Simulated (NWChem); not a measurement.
```csv
,SMILES,formula,geometry optimised at
A,[Br][SbH2],SbH2Br,PBE0/def2-SVP
B,[SiH](N)(C)N,CH8N2Si,B3LYP/6-31G* (spherical d)
C,[I][In]([F])[F],InIF2,PBE0/def2-SVP
D,[CH3][Au]<-[NH3],CH6AuN,PBE0/def2-SVP
```

### Question
Rank by lowest singlet excitation energy, lowest first, as NWChem gives it at PBE/def2-SVP, full TDDFT; def2 core potentials past Kr. Flexible species stand in one conformer each, which need not be the lowest.

### Answer
C (3.47 eV), A (4.01 eV), D (4.86 eV), B (5.97 eV)
